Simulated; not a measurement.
The numbers below are computed, except where a source is named.
These are the eigenvalues of the occupied orbitals of an atom or ion with whole-number occupations (hartree). Level of theory: scalar-relativistic Kohn-Sham, PBE, spin-polarised, spherical densities, finite nucleus; Fermi nuclear charge, rms radius of each element as measured or else 0.836 A^(1/3) + 0.57 fm (a radial shooting solver on a logarithmic mesh with Libxc functionals).

orbital  eigenvalue
1s up     -5264.839
1s down   -5264.819
2s up     -1038.177
2s down   -1038.114
2p up     -839.6544
2p down   -839.5984
3s up     -287.7723
3s down   -287.7262
3p up     -233.6682
3p down   -233.6197
3d up     -192.6652
3d down   -192.6047
4s up     -94.84475
4s down   -94.77461
4p up     -77.13271
4p down   -77.06524
4d up     -61.45330
4d down   -61.37298
4f up     -45.68606
4f down   -45.59882
5s up     -39.65403
5p up     -33.53063
5p down   -33.17435
5d up     -27.57899
5d down   -27.22221
5f up     -21.64265

Which element is it, and in what charge state? The configuration may be excited. Open shells, if any, are filled with parallel spins first.

Answer. Z = 100, fermium, charge +26: Fm26+ in [Kr] 4d10 4f14 5s1 5p6 5d6 5f1. The list shows which subshells hold electrons but not how many an open one holds; the 1s level, -5264.8 hartree, gives Z - s = 102.6 by -(Z - s)^2/2, which with screening and relativity narrows Z to a few neighbours, and the depths of the outer levels then fix element, charge and occupations together.

Time and hardware: the calculation behind this took 0.28 s of wall time on one thread (processor not recorded).
